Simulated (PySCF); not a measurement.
PySCF input file for C3H5ClSi, SMILES C[Si@H](C#C)Cl, HF/def2-TZVP. Geometry optimised at B3LYP-D3(BJ)/def2-SVP. The structure was generated by enumeration; whether it is a known compound was not checked.

```python
import numpy as np
from pyscf import gto, scf, dft, lo
from pyscf.data import radii
from pyscf.prop.polarizability import rks as pol

mol = gto.M(
    atom='''
    C     2.33078992   -1.56292299    0.20605192
    C     1.31916362   -0.95506384   -0.09185899
    Si   -0.22061292   -0.07071914   -0.54477946
    C    -1.71324707   -1.12721002   -0.16757466
    Cl   -0.32650003    1.68696510    0.57192645
    H     3.22640052   -2.09587265    0.46997791
    H    -0.15358578    0.31614395   -1.97635769
    H    -2.64113553   -0.59081368   -0.42003352
    H    -1.73770772   -1.38543212    0.90223287
    H    -1.67512916   -2.06118334   -0.75136614
    ''',
    basis='def2-TZVP',
    charge=0,
    spin=0,
    max_memory=1600,
    verbose=4,
)
mf = scf.RHF(mol).density_fit(auxbasis='def2-universal-jkfit')
mf.conv_tol = 1e-10
mf.max_cycle = 100
mf.kernel()
mf.analyze()

# [left out here: the lines that compute and print the populations, bond orders and multipoles]
```

Program output:

```
[...]
MO #120 energy= 2.27096172625169   occ= 0
MO #121 energy= 2.30422354548806   occ= 0
MO #122 energy= 2.31846342454175   occ= 0
MO #123 energy= 2.34089465583027   occ= 0
MO #124 energy= 2.36875419077288   occ= 0
MO #125 energy= 2.42067959705761   occ= 0
MO #126 energy= 2.42175088563707   occ= 0
MO #127 energy= 2.44232050503694   occ= 0
MO #128 energy= 2.50256125683586   occ= 0
MO #129 energy= 2.52347428954655   occ= 0
MO #130 energy= 2.53789108120688   occ= 0
MO #131 energy= 2.56960956799223   occ= 0
MO #132 energy= 2.58448575048898   occ= 0
MO #133 energy= 2.6060044757518    occ= 0
MO #134 energy= 2.61113902681416   occ= 0
MO #135 energy= 2.63430049415566   occ= 0
MO #136 energy= 2.6468025968526    occ= 0
MO #137 energy= 2.66470673335587   occ= 0
MO #138 energy= 2.69974069693604   occ= 0
MO #139 energy= 2.74498291906706   occ= 0
MO #140 energy= 2.76561720499666   occ= 0
MO #141 energy= 2.79796825069137   occ= 0
MO #142 energy= 2.80585614659507   occ= 0
MO #143 energy= 2.82978415927796   occ= 0
MO #144 energy= 2.84844159913426   occ= 0
MO #145 energy= 2.87191079054946   occ= 0
MO #146 energy= 2.89364427652709   occ= 0
MO #147 energy= 2.91323137504582   occ= 0
MO #148 energy= 2.95789577361463   occ= 0
MO #149 energy= 2.98924944194594   occ= 0
MO #150 energy= 3.05455840697369   occ= 0
MO #151 energy= 3.11139384074077   occ= 0
MO #152 energy= 3.1388822367843    occ= 0
MO #153 energy= 3.18758895563437   occ= 0
MO #154 energy= 3.20213416242162   occ= 0
MO #155 energy= 3.22971211667839   occ= 0
MO #156 energy= 3.24177415212367   occ= 0
MO #157 energy= 3.24495806253569   occ= 0
MO #158 energy= 3.26087286013833   occ= 0
MO #159 energy= 3.33174795395256   occ= 0
MO #160 energy= 3.33614906238886   occ= 0
MO #161 energy= 3.43406861020122   occ= 0
MO #162 energy= 3.4469593636393    occ= 0
MO #163 energy= 3.48361580974781   occ= 0
MO #164 energy= 3.50787008825295   occ= 0
MO #165 energy= 3.52458006712679   occ= 0
MO #166 energy= 3.55209168471833   occ= 0
MO #167 energy= 3.63367034938145   occ= 0
MO #168 energy= 3.63552091479242   occ= 0
MO #169 energy= 3.65472177281566   occ= 0
MO #170 energy= 3.67067679788237   occ= 0
MO #171 energy= 3.75011018892161   occ= 0
MO #172 energy= 3.90005412706035   occ= 0
MO #173 energy= 3.90819555395695   occ= 0
MO #174 energy= 3.92668643706968   occ= 0
MO #175 energy= 3.99023907095949   occ= 0
MO #176 energy= 4.0073907100756    occ= 0
MO #177 energy= 4.09368512808776   occ= 0
MO #178 energy= 4.1118361479357    occ= 0
MO #179 energy= 4.54087281828683   occ= 0
MO #180 energy= 4.58749410034587   occ= 0
MO #181 energy= 4.59601773405576   occ= 0
MO #182 energy= 4.73021463101897   occ= 0
MO #183 energy= 5.01141282113108   occ= 0
MO #184 energy= 5.02370798972387   occ= 0
MO #185 energy= 5.16138380169974   occ= 0
MO #186 energy= 5.65538831690536   occ= 0
MO #187 energy= 6.80534535539648   occ= 0
MO #188 energy= 6.99729619754174   occ= 0
MO #189 energy= 7.30568574752102   occ= 0
MO #190 energy= 11.5428687204763   occ= 0
MO #191 energy= 11.5498301926212   occ= 0
MO #192 energy= 11.7212028100435   occ= 0
MO #193 energy= 12.4134883050742   occ= 0
MO #194 energy= 23.2158702322696   occ= 0
MO #195 energy= 23.2720041498048   occ= 0
MO #196 energy= 23.8974360909093   occ= 0
MO #197 energy= 25.756829614851    occ= 0
 ** Mulliken pop on meta-lowdin orthogonal AOs  **
 ** Mulliken pop  **
pop of  0 C 1s            1.99999
pop of  0 C 2s            1.00736
pop of  0 C 3s            0.00605
pop of  0 C 4s            0.00045
pop of  0 C 5s            0.00018
pop of  0 C 2px           1.10565
pop of  0 C 2py           1.01423
pop of  0 C 2pz           0.97493
pop of  0 C 3px           0.00411
pop of  0 C 3py           0.00239
pop of  0 C 3pz           0.00179
pop of  0 C 4px           0.00143
pop of  0 C 4py           0.00070
pop of  0 C 4pz           0.00043
pop of  0 C 3dxy          0.00257
pop of  0 C 3dyz          0.00048
pop of  0 C 3dz^2         0.00094
pop of  0 C 3dxz          0.00125
pop of  0 C 3dx2-y2       0.00149
pop of  0 C 4dxy          0.00018
pop of  0 C 4dyz          0.00007
pop of  0 C 4dz^2         0.00008
pop of  0 C 4dxz          0.00014
pop of  0 C 4dx2-y2       0.00020
pop of  0 C 4f-3          0.00163
pop of  0 C 4f-2          0.00055
pop of  0 C 4f-1          0.00017
pop of  0 C 4f+0          0.00038
pop of  0 C 4f+1          0.00046
pop of  0 C 4f+2          0.00018
pop of  0 C 4f+3          0.00017
pop of  1 C 1s            1.99999
pop of  1 C 2s            1.07822
pop of  1 C 3s            0.00530
pop of  1 C 4s            0.00163
pop of  1 C 5s            0.00027
pop of  1 C 2px           1.15987
pop of  1 C 2py           1.05821
pop of  1 C 2pz           1.01792
pop of  1 C 3px           0.00330
pop of  1 C 3py           0.00318
pop of  1 C 3pz           0.00338
pop of  1 C 4px           0.00260
pop of  1 C 4py           0.00115
pop of  1 C 4pz           0.00053
pop of  1 C 3dxy          0.00324
pop of  1 C 3dyz          0.00054
pop of  1 C 3dz^2         0.00124
pop of  1 C 3dxz          0.00122
pop of  1 C 3dx2-y2       0.00163
pop of  1 C 4dxy          0.00028
pop of  1 C 4dyz          0.00016
pop of  1 C 4dz^2         0.00016
pop of  1 C 4dxz          0.00048
pop of  1 C 4dx2-y2       0.00047
pop of  1 C 4f-3          0.00165
pop of  1 C 4f-2          0.00062
pop of  1 C 4f-1          0.00020
pop of  1 C 4f+0          0.00043
pop of  1 C 4f+1          0.00054
pop of  1 C 4f+2          0.00026
pop of  1 C 4f+3          0.00040
pop of  2 Si 1s           2.00000
pop of  2 Si 2s           1.99990
pop of  2 Si 3s           0.93047
pop of  2 Si 4s           0.00495
pop of  2 Si 5s           0.00008
pop of  2 Si 2px          1.99999
pop of  2 Si 2py          1.99999
pop of  2 Si 2pz          1.99999
pop of  2 Si 3px          0.65770
pop of  2 Si 3py          0.57402
pop of  2 Si 3pz          0.72722
pop of  2 Si 4px          0.00842
pop of  2 Si 4py          0.01125
pop of  2 Si 4pz          0.01063
pop of  2 Si 5px          0.00177
pop of  2 Si 5py          0.00076
pop of  2 Si 5pz          0.00033
pop of  2 Si 6px          0.00003
pop of  2 Si 6py          0.00002
pop of  2 Si 6pz          0.00001
pop of  2 Si 3dxy         0.01139
pop of  2 Si 3dyz         0.01019
pop of  2 Si 3dz^2        0.01439
pop of  2 Si 3dxz         0.00497
pop of  2 Si 3dx2-y2      0.00695
pop of  2 Si 4dxy         0.00260
pop of  2 Si 4dyz         0.00219
pop of  2 Si 4dz^2        0.00303
pop of  2 Si 4dxz         0.00065
pop of  2 Si 4dx2-y2      0.00234
pop of  2 Si 4f-3         0.00138
pop of  2 Si 4f-2         0.00039
pop of  2 Si 4f-1         0.00101
pop of  2 Si 4f+0         0.00139
pop of  2 Si 4f+1         0.00013
pop of  2 Si 4f+2         0.00029
pop of  2 Si 4f+3         0.00063
pop of  3 C 1s            1.99999
pop of  3 C 2s            1.07964
pop of  3 C 3s            0.00160
pop of  3 C 4s            0.00381
pop of  3 C 5s            0.00020
pop of  3 C 2px           1.18532
pop of  3 C 2py           1.15024
pop of  3 C 2pz           1.12712
pop of  3 C 3px           0.00158
pop of  3 C 3py           0.00179
pop of  3 C 3pz           0.00182
pop of  3 C 4px           0.00125
pop of  3 C 4py           0.00096
pop of  3 C 4pz           0.00069
pop of  3 C 3dxy          0.00308
pop of  3 C 3dyz          0.00170
pop of  3 C 3dz^2         0.00234
pop of  3 C 3dxz          0.00097
pop of  3 C 3dx2-y2       0.00079
pop of  3 C 4dxy          0.00021
pop of  3 C 4dyz          0.00028
pop of  3 C 4dz^2         0.00029
pop of  3 C 4dxz          0.00031
pop of  3 C 4dx2-y2       0.00057
pop of  3 C 4f-3          0.00105
pop of  3 C 4f-2          0.00005
pop of  3 C 4f-1          0.00044
pop of  3 C 4f+0          0.00101
pop of  3 C 4f+1          0.00003
pop of  3 C 4f+2          0.00006
pop of  3 C 4f+3          0.00005
pop of  4 Cl 1s           2.00000
pop of  4 Cl 2s           1.99995
pop of  4 Cl 3s           1.85583
pop of  4 Cl 4s           0.00100
pop of  4 Cl 5s           0.00011
pop of  4 Cl 2px          2.00000
pop of  4 Cl 2py          1.99999
pop of  4 Cl 2pz          1.99999
pop of  4 Cl 3px          1.94272
pop of  4 Cl 3py          1.68311
pop of  4 Cl 3pz          1.83880
pop of  4 Cl 4px          0.00157
pop of  4 Cl 4py          0.00159
pop of  4 Cl 4pz          0.00186
pop of  4 Cl 5px          0.00026
pop of  4 Cl 5py          0.00065
pop of  4 Cl 5pz          0.00043
pop of  4 Cl 6px          0.00011
pop of  4 Cl 6py          0.00028
pop of  4 Cl 6pz          0.00019
pop of  4 Cl 3dxy         0.00206
pop of  4 Cl 3dyz         0.01000
pop of  4 Cl 3dz^2        0.00172
pop of  4 Cl 3dxz         0.00103
pop of  4 Cl 3dx2-y2      0.00650
pop of  4 Cl 4dxy         0.00019
pop of  4 Cl 4dyz         0.00041
pop of  4 Cl 4dz^2        0.00017
pop of  4 Cl 4dxz         0.00016
pop of  4 Cl 4dx2-y2      0.00031
pop of  4 Cl 4f-3         0.00030
pop of  4 Cl 4f-2         0.00017
pop of  4 Cl 4f-1         0.00029
pop of  4 Cl 4f+0         0.00021
pop of  4 Cl 4f+1         0.00001
pop of  4 Cl 4f+2         0.00057
pop of  4 Cl 4f+3         0.00015
pop of  5 H 1s            0.80897
pop of  5 H 2s            0.00869
pop of  5 H 3s            0.00352
pop of  5 H 2px           0.00115
pop of  5 H 2py           0.00042
pop of  5 H 2pz           0.00013
pop of  6 H 1s            1.12662
pop of  6 H 2s            0.00420
pop of  6 H 3s            0.00104
pop of  6 H 2px           0.00014
pop of  6 H 2py           0.00059
pop of  6 H 2pz           0.00526
pop of  7 H 1s            0.87556
pop of  7 H 2s            0.00419
pop of  7 H 3s            0.00175
pop of  7 H 2px           0.00097
pop of  7 H 2py           0.00022
pop of  7 H 2pz           0.00004
pop of  8 H 1s            0.87296
pop of  8 H 2s            0.00443
pop of  8 H 3s            0.00183
pop of  8 H 2px           0.00004
pop of  8 H 2py           0.00010
pop of  8 H 2pz           0.00107
pop of  9 H 1s            0.87619
pop of  9 H 2s            0.00394
pop of  9 H 3s            0.00171
pop of  9 H 2px           0.00004
pop of  9 H 2py           0.00094
pop of  9 H 2pz           0.00028
 [note: PySCF takes these on meta-Lowdin orbitals]
 ** Mulliken atomic charges  **
charge of    0C =     -0.13060
charge of    1C =     -0.34904
charge of    2Si =      1.00858
charge of    3C =     -0.56923
charge of    4Cl =     -0.35271
charge of    5H =      0.17712
charge of    6H =     -0.13787
charge of    7H =      0.11727
charge of    8H =      0.11957
charge of    9H =      0.11691
Dipole moment(X, Y, Z, Debye):  0.01809, -2.07095, -0.49403
Mulliken charges [-0.2002 -0.2796  0.7446 -0.4965 -0.3306  0.2052 -0.0398  0.1323  0.1356
  0.1292] spin [0. 0. 0. 0. 0. 0. 0. 0. 0. 0.]
lowdin charges [-0.075  -0.2158  0.0661 -0.4273  0.1764  0.1306 -0.0358  0.1257  0.1283
  0.1268] spin [0. 0. 0. 0. 0. 0. 0. 0. 0. 0.]
meta_lowdin charges [-0.1306 -0.349   1.0086 -0.5692 -0.3527  0.1771 -0.1379  0.1173  0.1196
  0.1169] spin [0. 0. 0. 0. 0. 0. 0. 0. 0. 0.]
IAO charges [-0.1616 -0.3955  1.1658 -0.7073 -0.3717  0.2067 -0.1738  0.1452  0.1479
  0.1444] spin [0. 0. 0. 0. 0. 0. 0. 0. 0. 0.]
bond order C1-C2: Mayer 2.844, Wiberg (Lowdin) 3.014
bond order C1-Si3: Mayer 0.100, Wiberg (Lowdin) 0.296
bond order C2-Si3: Mayer 0.925, Wiberg (Lowdin) 1.119
bond order Si3-C4: Mayer 1.011, Wiberg (Lowdin) 1.200
bond order Si3-Cl5: Mayer 1.030, Wiberg (Lowdin) 1.702
bond order C1-H6: Mayer 0.939, Wiberg (Lowdin) 0.920
bond order C2-H6: Mayer 0.025, Wiberg (Lowdin) 0.116
bond order Si3-H7: Mayer 0.981, Wiberg (Lowdin) 0.906
bond order C4-H8: Mayer 0.958, Wiberg (Lowdin) 0.905
bond order C4-H9: Mayer 0.953, Wiberg (Lowdin) 0.903
bond order C4-H10: Mayer 0.952, Wiberg (Lowdin) 0.902
dipole / D [ 0.0181 -2.0709 -0.494 ] traceless quadrupole (Buckingham) / D A [[ 6.4038 -4.108   2.9971]
 [-4.108  -2.9456 -1.9169]
 [ 2.9971 -1.9169 -3.4582]]
ESP charges [-0.3406 -0.1989  0.678  -0.6601 -0.2367  0.3269 -0.1087  0.1672  0.1873
  0.1856]
Isotropic polarizability 65.4244949726
Polarizability anisotropy 17.8362503096
```

The run converged.
